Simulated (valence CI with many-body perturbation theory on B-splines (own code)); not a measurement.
# Sensitivity of CI+MBPT for Bh XXXV

Computed by valence CI with perturbative core correlation (CI+MBPT): five valence electrons over a frozen Dirac-Fock core [Xe] 4f14, a basis of 6 s, 6 p, 5 d, 5 f, 1 g functions for each j, with the one-electron correlation potential Σ1 (screened to all orders), the two-electron term Σ2, the three-electron term Σ3, Breit, model QED; selected single and double excitations, second order for the rest, scaled by the run's own slope (own B-spline code, finite nucleus).

No measured spectrum was set against this ion. As an estimate, large intervals hold to a few tenths of a per cent, small ones and those within an open d or f shell to about a per cent. Only levels of the ground parity were solved; by the run's estimate the other parity begins above the list, which can be wrong where configurations are misplaced.

The reference run has the lowest level (5d3/2^4 5d5/2) J=5/2 and an ionisation energy of 1127.31 eV. Its largest variational space holds 10000 state functions.

Levels are named by their leading jj configuration (3d3/2^4 stands for four electrons in 3d with j = 3/2), which in mixed levels can hold well under half, so a name can repeat and another be missing. Letters in brackets count levels of one name in rising energy.

Changed runs:
A. screening of Σ1 on → off
B. scale of Σ1 1 → 0; scale of Σ2 1 → 0; three-electron term on → off; QED terms on → off
C. three-electron term on → off
D. box radius (bohr) 5.3842 → 0.58 (bad on purpose)

Excitation energies of the reference run in cm⁻¹, and shifts in cm⁻¹:

```csv
Level,Reference,A,B,C
(5d3/2^3 5d5/2^2) J=5/2 [a],203469,+553,-4714,-517
(5d3/2^3 5d5/2^2) J=7/2 [a],231269,+548,-2595,+79
(5d3/2^3 5d5/2^2) J=3/2 [a],234971,+547,-3651,+259
(5d3/2^3 5d5/2^2) J=11/2,238431,+551,-1326,-5.1
(5d3/2^3 5d5/2^2) J=9/2,248774,+552,-1258,+250
(5d3/2^3 5d5/2^2) J=5/2 [b],256827,+552,-1980,+538
(5d3/2^3 5d5/2^2) J=1/2,265813,+561,-2360,+791
(5d3/2^3 5d5/2^2) J=7/2 [b],266752,+549,-658,+848
(5d3/2^3 5d5/2^2) J=3/2 [b],308818,+556,-2346,+1426
(5d3/2^2 5d5/2^3) J=5/2 [a],432106,+1093,-8550,-230
(5d3/2^2 5d5/2^3) J=7/2 [a],453885,+1099,-6578,+115
(5d3/2^2 5d5/2^3) J=11/2,458598,+1101,-5310,-23
Ionisation energy (eV),1127.31,+0.24,-4.77,+0.014
```

Run D: It gave no result. The program said: "index 3 is out of bounds for axis 0 with size 3".

Time and hardware: 5 timed runs behind this (1 unconverged or failed) lasted 0.6 s to 1.8 min of wall time each (median 99 s), on one thread of Intel Xeon Platinum 8259CL (Skylake/Cascade Lake). The hosts were shared, so the times are rough.
